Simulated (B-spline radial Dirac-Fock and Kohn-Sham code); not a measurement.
Magnetic form factor of the 5f shell of Lr¹⁶⁺

System: Lr¹⁶⁺, configuration [Xe] 4f14 5d10 5f7 6s2.

Input of the calculation (task.json; shells as n, l, electrons):

```json
{"items": [{
  "Z": 103,
  "q": 16,
  "cfg": [[1, 0, 2], [2, 0, 2], [2, 1, 6], [3, 0, 2], [3, 1, 6], [3, 2, 10], [4, 0, 2], [4, 1, 6], [4, 2, 10], [4, 3, 14], [5, 0, 2], [5, 1, 6], [5, 2, 10], [5, 3, 7], [6, 0, 2]],
  "A": 266,
  "rrms": 5.9465,
  "do": ["scatter"],
  "s": [0.0, 0.09, 0.1, 0.13, 0.16, 0.19, 0.23, 0.28, 0.35, 0.42, 0.52, 0.63, 0.77, 0.94, 1.15, 1.4, 1.72, 2.1, 2.56, 3.13, 3.82, 4.67, 5.7],
  "pz": [0, 0.1, 0.2, 0.3, 0.4, 0.5, 0.6, 0.8, 1.0, 1.2, 1.4, 1.6, 1.8, 2.0, 2.5, 3.0, 4.0, 5.0, 7.0, 10.0, 15.0, 20.0, 30.0, 40.0, 60.0, 100.0],
  "hv_scatter": [2000, 8047.8, 17479.3, 30000, 50000, 200000, 500000, 1000000]
}]}
```

Launch: `python xray_run.py task.json out`

Level of theory: Dirac-Fock orbitals of the configuration average with a finite nucleus; a radial atomic solver. ⟨j_K⟩ is the integral of the 5f radial density with the spherical Bessel function j_K(4πsr), s = sin θ/λ.

Hund's rules give S = 7/2, L = 0, J = 7/2 for 5f7, so g = 2.000, and the dipole approximation is F = ⟨j0⟩ + C₂⟨j2⟩ with C₂ = (2 − g)/g = 0.000.

```
s (Å⁻¹)     ⟨j0⟩     ⟨j2⟩    ⟨j4⟩    ⟨j6⟩  F (dipole)
      0   1.0000   0.0000  0.0000  0.0000      1.0000
   0.09   0.9580   0.0167  0.0001  0.0000      0.9580
    0.1   0.9484   0.0204  0.0002  0.0000      0.9484
   0.13   0.9142   0.0337  0.0004  0.0000      0.9142
   0.16   0.8727   0.0496  0.0010  0.0000      0.8727
   0.19   0.8249   0.0674  0.0019  0.0000      0.8249
   0.23   0.7532   0.0933  0.0039  0.0001      0.7532
   0.28   0.6550   0.1269  0.0079  0.0003      0.6550
   0.35   0.5113   0.1711  0.0168  0.0010      0.5113
   0.42   0.3728   0.2062  0.0299  0.0025      0.3728
   0.52   0.2041   0.2329  0.0539  0.0070      0.2041
   0.63   0.0740   0.2285  0.0827  0.0158      0.0740
   0.77  -0.0092   0.1852  0.1121  0.0323     -0.0092
   0.94  -0.0254   0.1117  0.1251  0.0550     -0.0254
   1.15   0.0041   0.0379  0.1080  0.0752      0.0041
    1.4   0.0350  -0.0016  0.0664  0.0783      0.0350
```

Radial moments of the shell: ⟨r²⟩ = 0.7173, ⟨r⁴⟩ = 0.7830, ⟨r⁶⟩ = 1.200 in powers of bohr.
